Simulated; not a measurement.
Question: Isoelectronic series with 4 electrons, all held in the configuration [He] 2s2, which need not be the ground one along the series. Calculated with a radial shooting solver on a logarithmic mesh with Libxc functionals: Dirac Kohn-Sham, PBE, spin-unpolarised, spherical densities, point nucleus. Total energies (hartree) and orbital eigenvalues (eV) (* marks an orbital that is empty in some or all of the ions):

| ion | E (hartree) | 3s1/2* | 2p3/2* | 2p1/2* | 2s1/2 | 1s1/2 |
|---|---|---|---|---|---|---|
| Te48+ | -3431.96305 | -3770.105 | -8301.779 | -8624.065 | -8754.007 | -36341.74 |
| Xe50+ | -3716.70081 | -4096.637 | -8995.865 | -9375.264 | -9511.804 | -39386.75 |
| Ba52+ | -4014.4146 | -4438.433 | -9718.530 | -10162.74 | -10306.07 | -42570.69 |
| Ce54+ | -4325.3884 | -4795.800 | -10469.89 | -10987.37 | -11137.71 | -45896.45 |
| Nd56+ | -4649.9276 | -5169.064 | -11250.07 | -11850.13 | -12007.71 | -49367.13 |
| Sm58+ | -4988.3604 | -5558.577 | -12059.19 | -12752.04 | -12917.09 | -52986.06 |
| Gd60+ | -5341.0402 | -5964.717 | -12897.40 | -13694.21 | -13867.01 | -56756.81 |
| Dy62+ | -5708.3475 | -6387.891 | -13764.81 | -14677.83 | -14858.66 | -60683.25 |
| Er64+ | -6090.6925 | -6828.534 | -14661.59 | -15704.21 | -15893.38 | -64769.53 |
| Yb66+ | -6488.5181 | -7287.117 | -15587.87 | -16774.73 | -16972.58 | -69020.14 |
| Hf68+ | -6902.3033 | -7764.148 | -16543.82 | -17890.91 | -18097.80 | -73439.92 |
| W70+ | -7332.5664 | -8260.173 | -17529.59 | -19054.39 | -19270.71 | -78034.11 |
| Os72+ | -7779.8697 | -8775.786 | -18545.35 | -20266.94 | -20493.12 | -82808.41 |
| Pt74+ | -8244.8245 | -9311.628 | -19591.27 | -21530.50 | -21767.01 | -87768.98 |
| Hg76+ | -8728.0961 | -9868.395 | -20667.53 | -22847.18 | -23094.52 | -92922.54 |
| Pb78+ | -9230.4111 | -10446.84 | -21774.32 | -24219.28 | -24478.00 | -98276.42 |
| Po80+ | -9752.5644 | -11047.80 | -22911.83 | -25649.33 | -25920.05 | -103838.6 |
| Ra84+ | -10859.9636 | -12320.95 | -25279.78 | -28694.63 | -28991.41 | -115624.1 |
| Th86+ | -11447.2308 | -12995.21 | -26510.63 | -30316.32 | -30627.31 | -121867.6 |
| U88+ | -12058.4058 | -13696.17 | -27773.03 | -32008.89 | -32334.99 | -128360.4 |
| Pu90+ | -12694.7977 | -14425.15 | -29067.18 | -33776.53 | -34118.75 | -135115.6 |
| Cm92+ | -13357.8700 | -15183.65 | -30393.32 | -35623.91 | -35983.36 | -142147.8 |

Estimate the row of Rn82+.

Answer: E (hartree) -10295.4284; 3s1/2* -11672.17; 2p3/2* -24080.24; 2p1/2* -27140.09; 2s1/2 -27423.47; 1s1/2 -109618.0.

Cost: 23 timed runs behind this took 0.03 to 3.8 s of wall time each (median 0.03 s), on one thread of Intel Xeon Platinum 8488C. The hosts were shared with other jobs, which can slow a run.
